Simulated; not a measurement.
Reactions of CH8OSiSn, SMILES `C[SiH](O)[SnH3]`.

Isolated molecules relaxed with PBE0-D4/def2-TZVP; ΔE leaves out vibrations. CCSD(T)/CBS is the MP2 limit (def2-TZVPP, def2-QZVPP) plus CCSD(T) − MP2 in def2-TZVPP, frozen cores. This one scheme is used for every species. Elements past krypton have def2 core potentials. For Br, Ge, Sn outer-core shells are correlated without core-valence functions, which leaves a few kJ/mol of doubt a bond. Scalar relativity is left out up to krypton. One conformer a species, not always the lowest.

Task: Order these by ΔE at CCSD(T)/CBS, lowest first. (Best estimate.)
A. `C[SiH](O)[SnH3]` + `O[SiH](F)[NH][GeH3]` → `C[Si@H](O)N[Si@@H](O)F` + `[GeH3][SnH3]`
B. `C[SiH](O)[SnH3]` + `N=C=O` → `O=C=[N][SnH3]` + `C[SiH2]O`
C. `C[SiH](O)[SnH3]` + `FCS` → `FC[S][SnH3]` + `C[SiH2]O`
D. `C[SiH](O)[SnH3]` + `[OH][GeH2][OH]` → `C[SiH](O)[O][GeH2][OH]` + `[SnH4]`
E. `C[SiH](O)[SnH3]` + `C[B-]1(F)OC(C(F)(F)F)=CC(C(F)(F)F)=[O+]1` → `C[SiH](F)[SnH3]` + `C[B-]1(O)OC(C(F)(F)F)=CC(C(F)(F)F)=[O+]1`
F. `C[SiH](O)[SnH3]` + HBr → `[Br][SnH3]` + `C[SiH2]O`
G. `C[SiH](O)[SnH3]` + `N[SiH3]` → `[SiH3][NH][SnH3]` + `C[SiH2]O`

Result: D (-28.8 kcal/mol), A (-25.4 kcal/mol), F (-20.8 kcal/mol), C (-9.6 kcal/mol), B (-7.0 kcal/mol), E (+0.2 kcal/mol), G (+3.0 kcal/mol).

Largest T1 diagnostic: 0.018, for `N=C=O`.

Wall times of runs on species here: PBE0-D4/def2-TZVP vibrational analysis (12 runs), 3.5 s to 3.2 min each. They ran on 2 to 4 threads of various AMD EPYC and Arm Neoverse processors (where recorded), plus one NVIDIA H100 GPU for one of the runs. Some shared hosts and GPUs; development build.
